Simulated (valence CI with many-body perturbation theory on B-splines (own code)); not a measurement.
## Fr81+ in brief

Computed by relativistic CI+MBPT: four valence electrons over a frozen Dirac-Fock core [He], radial functions for each j: 11 s, 11 p, 10 d, 8 f, 5 g, 2 h, with the one-electron correlation potential Σ1 (screened to all orders), the two-electron term Σ2, the three-electron term Σ3, Breit, model QED; selected single and double excitations, second order for the rest, scaled by the run's own slope (own B-spline code, finite nucleus).

The last digits are not significant, and no measured levels were compared; by estimate large intervals hold to a few tenths of a per cent, small ones and those within an open d or f shell to about a per cent. Among the levels kept, up to 1100 cm⁻¹ of a level comes from second order outside the variational space, and about a tenth of that is noise between levels of different J, which matters for small intervals.

Levels are named by their leading jj configuration (3d3/2^4 stands for four electrons in 3d with j = 3/2), which in mixed levels can hold well under half, so a name can repeat and another be missing.

Rates and lifetimes use the calculated energies. Strong lines usually hold to 10 to 20 %, long lifetimes can be off by a factor of two.

(1) What is the ground level?

(2) How well does LS coupling describe the low levels?

(3) Name the longest-lived excited levels whose lifetime is computed, and their main decay.

(4) Among levels below 22346 eV, which E1 lines absorb most strongly from the ground level?

(5) Where does the other parity begin?

(6) What is the ionisation energy?

Answers

(1) (2s^2 2p1/2^2) J=0, composition 68 % 2s2.2p2 3P + 32 % 2s2.2p2 1S.

(2) Among the lowest 20 levels the leading LS term, summed over configurations, holds 67 % on average. For single configurations the figures are 67 % in LS and 100 % in jj coupling. Terms mix most in the J = 1 level at 3544 eV, where the leading one holds 32 %.

(3) (2s^2 2p1/2 2p3/2) J=2 at 3052 eV lives 562 ps, mostly by E2 to (2s^2 2p1/2^2) J=0; (2s 2p1/2^2 2p3/2) J=2 at 3434 eV lives 19.3 ps, mostly by E1 to (2s^2 2p1/2 2p3/2) J=1; (2s^2 2p1/2 2p3/2) J=1 at 3035 eV lives 6.10 ps, mostly by M1 to (2s^2 2p1/2^2) J=0.

(4) to (2s^2 2p1/2 3d3/2) J=1 at 0.07496 nm, f = 1.02; to (2s 2p1/2^2 2p3/2) J=1 at 0.3498 nm, f = 0.361; to (2s 2p1/2^2 3p1/2) J=1 at 0.07803 nm, f = 0.295.

(5) At (2s 2p1/2^2 2p3/2) J=2, 3434 eV.

(6) 27066 eV; NIST lists 27060 ± 160 eV (theoretical).

Run time: the calculation behind this needed 1.8 min of wall time on one thread of Arm Neoverse V1. The host was shared with other jobs, which can slow a run.
